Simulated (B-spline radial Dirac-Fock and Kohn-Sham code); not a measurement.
Method: relaxed Dirac-Fock hole states (ΔSCF) with Breit and QED corrections and a finite nucleus. Computed with a radial B-spline solver. Electron correlation is not included.

**Question.** Identify the element and charge state from the binding energies below (tabulated ground configuration; the least bound level is included).

```tsv
level	binding energy (eV)
L3	30335.2
M1	14197.8
M4	10722.8
M5	10313.9
N1	6771.3
N2	6540.3
N4,5	5367.6
```

**Answer.** Mt⁷²⁺: Z = 109 with 37 electrons, [Kr] 4d1.
